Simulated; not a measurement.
Reactions of C₂H₈S₂Si, SMILES `[SiH3]CCSS`.

Calculated with an electronic-structure code (gas phase, PBE0-D4/def2-TZVP geometries, no zero-point term in ΔE). CBS: MP2 limit from def2 TZ/QZ plus the TZ coupled-cluster correction, frozen cores. This one scheme is used for every species. Functionals use def2-TZVPP. For As, Ga, Ge, Sc outer-core shells are correlated without core-valence functions, which leaves a few kJ/mol of doubt a bond. Scalar relativity is left out up to krypton. One conformer a species, not always the lowest. Close contacts that the SMILES don't draw, and that count in the energies: H···Ga 2.03 Å in `[SiH3]CC[SiH2][SiH2][GaH2]`.

| reaction | PBE0-D4 (eV) | PBE-D4 (eV) | B2PLYP (eV) | MP2/CBS(def2) (eV) |
| --- | --- | --- | --- | --- |
| `[SiH3]CCSS` + `[SH][GaH2]` → `[SiH3]C[S][GaH2]` + `CSS` | 0.17 | 0.15 | 0.15 | 0.17 |
| `[SiH3]CCSS` + NH₃ → `N[SiH3]` + `CCSS` | -0.48 | -0.45 | -0.61 | -0.52 |
| `[SiH3]CCSS` + `[AsH3]` → `[SiH3]CC[AsH2]` + `SS` | 0.05 | 0.07 | -0.02 | 0.02 |
| `[SiH3]CCSS` + `[SiH3][SiH2][GaH2]` → `[SiH3]CC[SiH2][SiH2][GaH2]` + `SS` | -0.45 | -0.44 | -0.30 | -0.42 |
| `[SiH3]CCSS` + `[OH][Sc]([F])[F]` → `[F][Sc]([F])[O][SiH3]` + `CCSS` | -1.13 | -1.07 | -1.31 | -1.24 |
| `[SiH3]CCSS` + `C=C=C(N)F` → `C=C=C(F)N[SiH3]` + `CCSS` | -0.55 | -0.53 | -0.66 | -0.64 |
| `[SiH3]CCSS` + `[OH][GeH]([F])[F]` → `[F][GeH]([F])[O][SiH3]` + `CCSS` | -1.00 | -0.93 | -1.18 | -1.11 |
| `[SiH3]CCSS` + H–F → `FCSS` + `C[SiH3]` | 0.37 | 0.32 | 0.25 | 0.60 |
| `[SiH3]CCSS` + `N[SiH2]F` → `N[SiH](F)C[SiH3]` + `CSS` | -0.62 | -0.60 | -0.62 | -0.58 |
| `[SiH3]CCSS` + `OC(F)[SiH3]` → `FC([SiH3])O[SiH3]` + `CCSS` | -0.85 | -0.81 | -1.03 | -0.95 |

(1) Give the CCSD(T)/CBS values in the same order. (Best estimate.)

Largest T1 diagnostic: 0.017, for `[OH][Sc]([F])[F]`.

## Answers

(1) Computed: 0.17, -0.52, 0.00, -0.44, -1.25, -0.63, -1.11, 0.47, -0.60, -0.95 eV.

Wall-clock times of runs on species here (2 to 19 atoms): PBE-D4/def2-TZVPP single point (25 runs), 0.2 to 4.1 s each on 2 to 4 threads, plus one NVIDIA H100 GPU for one of the runs; PBE0-D4/def2-TZVP vibrational analysis (17 runs), 1.2 s to 3.1 min each on 2 to 4 threads. They ran on various AMD EPYC and Arm Neoverse processors (where recorded). Some hosts and some GPUs were shared with other jobs. The program was a development build.
